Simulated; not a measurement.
`[OH][GaH2]` + `PS` → `S[PH][GaH2]` + H₂O at 298.15 K and 1 bar (ligand exchange at a Ga–O bond).

Calculated with an electronic-structure code (gas phase, PBE0-D4/def2-TZVP geometries, no zero-point term in ΔE). CBS: MP2 limit from def2 TZ/QZ plus the TZ coupled-cluster correction, frozen cores. This one scheme is used for every species. For Ga outer-core shells are correlated without core-valence functions, which leaves a few kJ/mol of doubt a bond. Scalar relativity is left out up to krypton. One conformer a species, not always the lowest. Close contacts that the SMILES don't draw, and that count in the energies: Ga···S 2.53 Å in `S[PH][GaH2]`.

| species | CCSD(T)/CBS energy (Eh) | H − E (kJ/mol) | S (J/(mol·K)) |
| --- | --- | --- | --- |
| `[OH][GaH2]` | -2000.92981 | 82.7 | 263.1 |
| `PS` | -740.51379 | 83.7 | 266.5 |
| `S[PH][GaH2]` | -2665.06354 | 105.5 | 320.2 |
| H₂O | -76.37941 | 66.4 | 188.7 |

H − E and S are ideal-gas, rigid-rotor, harmonic terms from PBE0-D4/def2-TZVP, for one conformer and one mirror image of each species. 1 Eh = 2625.50 kJ/mol, R = 8.31446 J/(mol·K).

Task: By hand: ΔE, ΔH, ΔS and ΔG.

Result: ΔE = (-2665.06354) + (-76.37941) − (-2000.92981) − (-740.51379) = 0.00065 Eh = 1.7 kJ/mol. Δ(H − E) = 105.5 + 66.4 − 82.7 − 83.7 = 5.5, so ΔH = 7.2 kJ/mol. ΔS = 320.2 + 188.7 − 263.1 − 266.5 = -20.7 J/(mol·K). ΔG = 7.2 − 298.15 × (-20.7)/1000 = 13.4 kJ/mol.

Task: By hand: the equilibrium constant, and the temperature at which ΔG would vanish if ΔH and ΔS stayed fixed.

Result: log₁₀ K = −ΔG/(RT ln 10) = -2.3. ΔH and −TΔS have one sign here, so there is no such temperature.

TΔS isn't small against ΔH here. A doubt of 5 kJ/mol in ΔE shifts log₁₀ K by 0.9 here. Other conformers and mirror images would add mixing entropy, several J/(mol·K) or more a flexible species. These are equilibria of isolated gas molecules and say nothing of rates. Largest T1 diagnostic: 0.015 (customary marks: 0.02 for closed shells, 0.045 for open ones).

Wall-clock times of runs on species here (3 to 7 atoms): PBE0-D4/def2-TZVP relaxation (4 runs), 0.8 to 18 s each; PBE0-D4/def2-TZVP vibrational analysis (4 runs), 0.8 to 75 s each. They ran on 2 threads of AMD EPYC 9R45 or Arm Neoverse V1 (where recorded). Some hosts were shared with other jobs. The program was a development build.
